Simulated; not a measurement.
All values below come from an electronic-structure code with PBE0-D3(BJ)/def2-SVP // PBE-D3(BJ)/def2-SVP. Gas-phase values, no solvent.  In the def2 sets, atoms beyond Kr (here In and Sb) carry core potentials.

Reference species: In7N7H20 nanodot (neutral, multiplicity 1). The nanodots here are model clusters: 14-atom fragments of the zinc-blende lattice, terminated with hydrogen.

* **vertical ionisation energy (Delta-SCF)**: 7.98 eV
* **dipole moment**: 11.91 D
* **HOMO–LUMO gap**: 5.49 eV

After one change: the vertical ionisation energy (Delta-SCF) increases by 0.15 eV; the dipole moment goes up by 0.36 D; the HOMO–LUMO gap rises by 0.10 eV.

Q: Name the change that produced these shifts. The new species is one of these.
(A) As7Ga7H20 nanodot
(B) Ga7P7H20 nanodot
(C) Ga7Sb7H20 nanodot
(D) B7N7H20 nanodot

A: B, Ga7P7H20 nanodot
